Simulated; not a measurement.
Values are calculated unless marked as measured or tabulated.
Task: The mean radii <r> (bohr) of the occupied orbitals of an atom or ion are listed with their occupations. Code: a radial shooting solver on a logarithmic mesh with Libxc functionals. Model: Dirac Kohn-Sham, LDA (Slater exchange, Perdew-Wang correlation), spin-unpolarised, spherical densities, finite nucleus; Fermi nuclear charge, rms radius of each element as measured or else 0.836 A^(1/3) + 0.57 fm.

orbital  occ.      <r>
1s1/2       2  0.01125
2s1/2       2  0.04628
2p1/2       2  0.03663
2p3/2       4  0.04864
3s1/2       2   0.1215
3p1/2       2   0.1130
3p3/2       4   0.1345
3d3/2       4   0.1151
3d5/2       6   0.1211
4s1/2       2   0.2614
4p1/2       2   0.2576
4p3/2       4   0.2979
4d3/2       4   0.2905
4d5/2       6   0.3018
4f5/2       6   0.2827
4f7/2       8   0.2880
5s1/2       2   0.5257
5p1/2       2   0.5386
5p3/2       4   0.6223
5d3/2       4   0.6728
5d5/2       6   0.7006
6s1/2       2    1.136
6p1/2       2    1.242
6p3/2       2    1.491
5f5/2       6   0.9153
5f7/2       8   0.9419
7s1/2       2    2.738
6d3/2       2    2.059

Name the element and its charge. Open shells, if any, fill j = l - 1/2 first.

Result: Z = 104, rutherfordium, charge +2: Rf2+ in [Hg] 5f14 6p4 7s2 6d2. The 1s radius gives Z: for a bare nucleus <r> = (2 gamma + 1)/(2Z) with gamma = sqrt(1 - (Z/c)^2), 0.01107 bohr for Z = 104, and screening makes it slightly larger (0.01125 here). The occupations add up to 102, and the charge is Z minus that.

Run time: the run behind this took 0.28 s of wall time on one thread of Arm Neoverse N1. The host was shared with other jobs, which can slow a run.
